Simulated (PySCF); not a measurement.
def2 core potentials replace the inner electrons of Sn.

Delta-SCF ions had no search for a lower state. Excitations are Tamm–Dancoff values on a coarser integration grid. The basis has no diffuse functions, so Rydberg states are missing or too high.

Z-matrix (Å, degrees):
```
Sn
C 1 2.1590
H 2 1.1062 1 108.54
H 2 1.1063 3 110.38 1 -118.85
H 2 1.1063 3 110.37 4 -122.27
S 1 2.4494 2 106.68 3 41.62
S 1 2.4495 2 106.69 3 161.58
S 1 2.4495 2 106.71 3 -78.36
Sn 6 2.4496 1 104.03 2 179.94
C 9 2.1612 6 106.78 1 -179.97
H 10 1.1057 9 108.54 6 -120.92
H 10 1.1057 11 110.42 9 118.82
H 10 1.1057 11 110.42 12 122.40
Sn 7 2.4497 1 103.97 2 179.98
C 14 2.1606 7 106.76 1 -179.95
H 15 1.1063 14 108.49 7 101.74
H 15 1.1063 16 110.41 14 -118.78
H 15 1.1063 16 110.41 17 -122.37
S 14 2.4496 15 106.78 16 -18.26
Sn 19 2.4497 14 104.08 15 -179.94
C 20 2.1606 19 106.77 14 179.92
H 21 1.1063 20 108.53 19 18.76
H 21 1.1063 22 110.41 20 -118.84
H 21 1.1063 22 110.41 23 -122.37
S 20 2.4497 21 106.76 22 138.78
S 9 2.4497 10 106.82 11 119.03
```
Charge 0, multiplicity 1.

**Question.** What S1 excitation (TDA), dipole moment, HOMO–LUMO gap, vertical ionisation energy (Delta-SCF) and LUMO does PySCF with PBE0-D3(BJ)/def2-SVP // PBE-D3(BJ)/def2-SVP give?

**Answer.** 
```json
{
  "S1 excitation (TDA)": "4.08 eV",
  "dipole_moment": "0.02 D",
  "HOMO–LUMO gap": "5.25 eV",
  "vertical ionisation energy (Delta-SCF)": "8.44 eV",
  "LUMO": "-1.86 eV"
}
```
